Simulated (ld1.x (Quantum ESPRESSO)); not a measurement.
Building the TM potential for H (PBEsol, non-relativistic).

- Element: H
- Generator: ld1.x (Quantum ESPRESSO) 7.5
- Type: norm-conserving Troullier–Martins (Kleinman–Bylander form)
- Functional: PBEsol
- Relativity: non-relativistic
- Frozen core: none
- Valence charge: 1
- Reference configuration: 1s1
- Partial waves: 1s (bound): rc 1.00 bohr
- Local potential: all-electron potential smoothed inside 0.90 bohr (lloc = -2)
- Core correction: none

All-electron outer shells of the reference configuration (PBEsol, non-relativistic, ld1.x):

```
shell  level (eV)  outermost node (bohr)  outermost maximum (bohr)
   1s       -6.33                      –                      1.05
```

What the tests gave:

| Property | Result |
| --- | --- |
| Cutoffs needed | 25 Ry and 45 Ry (the cutoffs (Ry, on a coarse ladder) from which the occupation-weighted sum of valence levels, in a spherical-Bessel basis at the reference potential, stays within 10 and 1 mRy of its value at 400 Ry) |
| Ghost test | no extra level below or beside the all-electron valence levels (s, p, d, f tested) (spherical-Bessel basis up to 400 Ry, 20 bohr box) |

Generation and tests took about 0.15 s on one core of a shared server CPU.
